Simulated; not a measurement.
Reactions of CH₅ClN₂Si, SMILES `C=N[SiH](N)Cl`.

Gas-phase electronic energies from the program, PBE0-D4/def2-TZVP geometries. CCSD(T)/CBS is the MP2 limit (def2-TZVPP, def2-QZVPP) plus CCSD(T) − MP2 in def2-TZVPP, frozen cores. This one scheme is used for every species. Elements past krypton have def2 core potentials. For Ge, Sb outer-core shells are correlated without core-valence functions, which leaves a few kJ/mol of doubt a bond. Scalar relativity is left out up to krypton. Each species was taken in one conformer, which may not be the lowest.

(1) Order these by ΔE at CCSD(T)/CBS, lowest first. (An estimate is asked.)
A. `C=N[SiH](N)Cl` + `N[SiH](F)S` → `N[Si@H](F)S[Si@@H](N)Cl` + `C=N`
B. `C=N[SiH](N)Cl` + `CC[SiH3]` → `C=N[SiH](N)[SiH3]` + `CCCl`
C. `C=N[SiH](N)Cl` + `O[BH][SbH2]` → `N[SiH](Cl)BO` + `C=[N][SbH2]`
D. `C=N[SiH](N)Cl` + `C[NH][GeH3]` → `C=N[SiH2]N` + `C[NH][GeH2][Cl]`
E. `C=N[SiH](N)Cl` + `N[SiH2][SiH](N)O` → `N[Si@H](Cl)[Si@@H](N)O` + `C=N[SiH2]N`
F. `C=N[SiH](N)Cl` + `N[SiH2]CCF` → `N[SiH2]C[SiH](N)Cl` + `C=NCF`

Largest T1 diagnostic: 0.015, for `C=[N][SbH2]`.

Answers

(1) A (-3.8 kcal/mol), E (-1.9 kcal/mol), F (+3.0 kcal/mol), D (+5.6 kcal/mol), C (+23.4 kcal/mol), B (+40.0 kcal/mol).

Wall times of runs on species here: PBE0-D4/def2-TZVP vibrational analysis (12 runs), 11 s to 2.8 min each. They ran on 2 to 4 threads of various AMD EPYC, Arm Neoverse and Intel Xeon processors (where recorded). Some shared hosts; development build.
